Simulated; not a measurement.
Reaction (cleavage of the Zn–Si bond): `[NH2][Zn][SiH2]F` + NH₃ → `[NH2][Zn][NH2]` + `F[SiH3]`

Gas-phase electronic energies from the program, PBE0-D4/def2-TZVP geometries. CCSD(T)/CBS adds triple-zeta CCSD(T) − MP2 to the extrapolated MP2 energy (def2 sets, frozen cores). This one scheme is used for every species. DFT in def2-TZVPP. Scalar relativity is left out up to krypton. One conformer a species, not always the lowest.

```json
{"level": "PBE-D4", "ΔE (kJ/mol)": "18.4", "difference from CCSD(T)/CBS": "17.6"}
{"level": "revPBE-D4", "ΔE (kJ/mol)": "17.7", "difference from CCSD(T)/CBS": "16.9"}
{"level": "r2SCAN-D4", "ΔE (kJ/mol)": "9.1", "difference from CCSD(T)/CBS": "8.3"}
{"level": "B97M-V", "ΔE (kJ/mol)": "13.9", "difference from CCSD(T)/CBS": "13.1"}
{"level": "PBE0-D4", "ΔE (kJ/mol)": "16.3", "difference from CCSD(T)/CBS": "15.5"}
{"level": "CAM-B3LYP-D4", "ΔE (kJ/mol)": "2.8", "difference from CCSD(T)/CBS": "2.0"}
{"level": "PBE-QIDH", "ΔE (kJ/mol)": "4.2", "difference from CCSD(T)/CBS": "3.4"}
{"level": "BLYP", "ΔE (kJ/mol)": "9.0", "difference from CCSD(T)/CBS": "8.2"}
{"level": "r2SCAN0", "ΔE (kJ/mol)": "9.0", "difference from CCSD(T)/CBS": "8.2"}
{"level": "LC-ωPBE", "ΔE (kJ/mol)": "5.3", "difference from CCSD(T)/CBS": "4.5"}
{"level": "HF/def2-TZVPP", "ΔE (kJ/mol)": "-0.5", "difference from CCSD(T)/CBS": "-1.3"}
{"level": "MP2/def2-TZVPP", "ΔE (kJ/mol)": "-10.0", "difference from CCSD(T)/CBS": "-10.8"}
{"level": "SCS-MP2/def2-TZVPP", "ΔE (kJ/mol)": "-10.5", "difference from CCSD(T)/CBS": "-11.3"}
{"level": "CCSD/def2-TZVPP", "ΔE (kJ/mol)": "-1.9", "difference from CCSD(T)/CBS": "-2.7"}
{"level": "HF/def2-QZVPP", "ΔE (kJ/mol)": "-2.6", "difference from CCSD(T)/CBS": "-3.4"}
{"level": "MP2/CBS(def2)", "ΔE (kJ/mol)": "-7.2", "difference from CCSD(T)/CBS": "-8.0"}
{"level": "CCSD(T)/CBS", "ΔE (kJ/mol)": "0.8", "difference from CCSD(T)/CBS": "0"}
```

Largest T1 diagnostic among the species: 0.015.

From BLYP to BHLYP (50 % exact exchange), in def2-TZVPP and without D4, ΔE moves by −4.6 kJ/mol. Leaving LDA and LC-ωPBE aside and taking each functional with its dispersion term where it has one, the values, not all of them listed here, spread over 17.9 kJ/mol, from B2PLYP to PBE-D4. LDA lies −5.5 kJ/mol from PBE without D4.

CCSD(T)/CBS has its own doubt, a few kJ/mol, so smaller differences from it don't rank the levels.

Wall-clock times of runs on species here (4 to 8 atoms): revPBE-D4/def2-TZVPP single point (4 runs), 0.5 to 1.6 s each; CAM-B3LYP-D4/def2-TZVPP single point (4 runs), 0.56 to 2.7 s each; LC-wPBE/def2-TZVPP single point (3 runs), 0.75 to 2 s each; r2SCAN-D4/def2-TZVPP single point (4 runs), 1.4 to 3.8 s each; PBE0-D4/def2-TZVP relaxation (4 runs), 2.4 to 37 s each; PBE0-D4/def2-TZVP vibrational analysis (4 runs), 7.5 to 82 s each. They ran on 2 to 4 threads of AMD EPYC 7R13 or Arm Neoverse V2 (where recorded). Some hosts were shared with other jobs. The program was a development build.
